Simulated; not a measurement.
Input (wB97X/def2-TZVPD):

Input:
```yaml
crystal:
  periodic: [false, false, false]
  atoms:
    - {symbol: B, position_ang: [-0.83784151, 0.03646969, -0.03098017]}
    - {symbol: N, position_ang: [0.67477181, -0.02682628, -0.12661752]}
    - {symbol: H, position_ang: [-1.42593816, -1.00118610, 0.19304412]}
    - {symbol: H, position_ang: [-1.34082633, 1.09437371, 0.28733815]}
    - {symbol: H, position_ang: [1.14875006, 0.77321812, 0.27882024]}
    - {symbol: H, position_ang: [1.08381929, -0.86097016, 0.28202098]}
basis:
  gaussian:
    orbitals: def2-TZVPD
hamiltonian:
  xc: {name: wB97X}
```

Output:

```
WARN dft: RAYON_NUM_THREADS=1 ignored (pool sized by the plan → 1); use --threads N
Functional definition: wB97X
integrals: 0.03 GiB planned
548 factors; their error is unknown
integrals: 0.06 GiB planned
244 factors; integrals over basis functions are off by at most 8.0e-6 eV
mean field: 0.35 GiB planned
mean field evaluation 1: about -2228.4404 eV, gradient 4.3e1 eV
mean field evaluation 2: about -2228.3513 eV, gradient 4.4e1 eV
mean field evaluation 4: about -2231.9891 eV, gradient 7.5e-1 eV
mean field evaluation 8: about -2231.9821 eV, gradient 3.0e-1 eV
mean field evaluation 16: about -2231.9823 eV, gradient 2.8e-5 eV
mean field -2231.98227318 eV, -82.0238356475 hartree, gradient 2.8e-5 eV, S^2 0.000000; 0 other end points of the search recorded, 0 dependent functions left out
reference -2231.98223927 eV, -82.0238344014 hartree; 8, 8 occupied and 102, 102 virtual orbitals, 548 factors
Total energy: -2231.98223927 eV, -82.0238344014 hartree
```
